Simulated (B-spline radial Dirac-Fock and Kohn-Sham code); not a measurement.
# Form factor and incoherent scattering function of Pu⁷⁹⁺

System: plutonium as Pu⁷⁹⁺ in the configuration [Ne] 3s2 3p3.

These are calculated numbers from an atomic code on a B-spline grid; the model is relativistic Hartree-Fock (Dirac-Fock) wave functions, averaged over the configuration. f₀ is the Fourier transform of the spherical electron density, S the Waller-Hartree incoherent function, and s = sin θ/λ. The electron scattering factor follows from the Mott-Bethe formula f_e = 0.023934 Å⁻¹·(Z − f₀)/s².

```csv
s (Å⁻¹),f₀,S,f_e (Å)
0,15.000,0.000,–
0.05,14.998,0.003,756.337
0.07,14.995,0.006,385.898
0.08,14.994,0.008,295.458
0.1,14.990,0.012,189.102
0.13,14.984,0.021,111.904
0.16,14.975,0.031,73.882
0.2,14.962,0.048,47.293
0.25,14.940,0.076,30.276
0.31,14.908,0.116,19.698
0.39,14.855,0.182,12.454
0.48,14.781,0.274,8.229
0.6,14.660,0.423,5.275
0.75,14.475,0.649,3.384
0.93,14.207,0.970,2.208
1.16,13.800,1.445,1.427
1.44,13.225,2.090,0.932
1.8,12.396,2.968,0.603
2.24,11.324,4.022,0.394
2.79,10.015,5.205,0.258
3.47,8.599,6.404,0.170
4.32,7.241,7.567,0.111
5.38,6.067,8.712,0.073
```

f₀ starts at the number of electrons, 15, and has fallen to half at s ≈ 4.16 Å⁻¹. The sum of ⟨r²⟩ over the electrons is 0.1308 bohr². For an ion f_e diverges as s goes to zero, because of the net charge.
